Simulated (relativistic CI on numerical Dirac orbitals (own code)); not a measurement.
**Rg⁶³⁺: sensitivity of the levels to the model**

Base calculation: Dirac-Coulomb-Breit CI, orbitals from a KLI potential per configuration, model QED, unscaled Slater integrals.

Configuration list (outside the closed core [Ar] 3d10): 4s2 4p6 4d10 4f2, 4s2 4p6 4d9 4f3, 4s2 4p5 4d10 4f3, 4s2 4p6 4d10 4f 5s, 4s2 4p6 4d10 4f 5p, 4s2 4p6 4d10 5s2, 4s 4p6 4d10 4f3, 4s2 4p6 4d9 4f2 5s, 4s2 4p6 4d10 5s 5p, 4s2 4p6 4d10 4f 5d, 4s2 4p6 4d9 4f 5s2, 4s2 4p6 4d9 4f2 5p, 4s2 4p6 4d10 5s 5d, 4s2 4p6 4d10 5p2, 4s2 4p6 4d10 4f 5f, 4s2 4p6 4d9 4f 5s 5p. Levels of other configurations are missing.

Variants: (1) Breit term removed; (2) only the first configuration. Shifts of the energy above 4s2 4p6 4d10 4f2 3H_4, in eV, for the lowest level and the first level of each name with at least 55 % of one term (blank where a level changes its place among those of its configuration and J or its character, or is not in the variant):

| Level | Base | Δ(1) | Δ(2) |
| --- | --- | --- | --- |
| 4s2 4p6 4d10 4f2 3H_4 | 0.000 | 0.000 | 0.000 |
| 4s2 4p6 4d10 4f2 3F_2 | 6.667 | -0.410 | +0.252 |
| 4s2 4p6 4d10 4f2 3P_0 | 24.134 | -0.900 | +0.440 |
| 4s2 4p6 4d10 4f2 3H_5 | 42.727 | +1.301 | +0.001 |
| 4s2 4p6 4d10 4f2 3F_3 | 46.553 | +0.872 | +0.148 |
| 4s2 4p6 4d10 4f2 1I_6 | 54.345 | +1.822 | +0.204 |
| 4s2 4p6 4d10 4f2 3P_1 | 59.772 | +0.305 | +0.509 |
| 4s2 4p6 4d10 4f2 3H_6 | 89.312 | +2.650 | +0.071 |
| 4s2 4p6 4d10 4f2 3F_4 | 90.413 | +2.250 | +0.072 |
| 4s2 4p6 4d10 4f2 1S_0 | 117.321 | +1.194 | +0.305 |
| 4s2 4p6 4d9 4f3 5G°_2 | 390.789 | +0.937 |  |

At this charge energies of transitions that change n are usually good to better than 1 %, and those within a shell (Δn = 0) to a few per cent.

Ionisation energy from the two ground configurations alone: base 4136.06 eV; Breit term removed 4138.07 eV.

LS names give the leading component of a level, which can be under half, so a name can repeat, a term be missing and a line seem to break the LS rules.

Time and hardware: 3 timed runs behind this needed 0.13 to 3 s of wall time each, on one thread (processor not recorded).
